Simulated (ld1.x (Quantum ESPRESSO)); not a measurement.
Building the TM potential for praseodymium (Wu–Cohen, scalar-relativistic).

Pr, norm-conserving Troullier–Martins (Kleinman–Bylander form), made with ld1.x (Quantum ESPRESSO) 7.5 (Wu–Cohen, scalar-relativistic). Core [Xe], reference 4f3 5d0 6s2 6p0. Waves: 6s (bound): rc 4.20 bohr; 5d (bound, empty): rc 3.65 bohr; 4f (bound): rc 0.95 bohr; 6p (bound, empty): rc 3.85 bohr. Local part: the p channel. Core correction: none.

All-electron outer shells of the reference configuration (Wu–Cohen, scalar-relativistic, ld1.x):

| shell | level (eV) | outermost node (bohr) | outermost maximum (bohr) |
| --- | --- | --- | --- |
| 5s | -39.04 | 0.74 | 1.35 |
| 5p | -21.47 | 0.79 | 1.53 |
| 6s | -3.48 | 1.81 | 3.85 |
| 5d | -2.03 | 0.91 | 2.28 |
| 4f | -1.27 | – | 0.69 |
| 6p | -1.22 | 2.18 | 5.07 |

Task: Is a potential produced?

Result: No. ld1.x (Quantum ESPRESSO) 7.5 stopped with "run_pseudo: Errors in PS-KS equation": the pseudo-atom solver did not find the valence states with the expected number of nodes, which is the usual sign of a ghost state.

Run time: the calculation behind this lasted 0.64 s of wall time on one thread (processor not recorded).
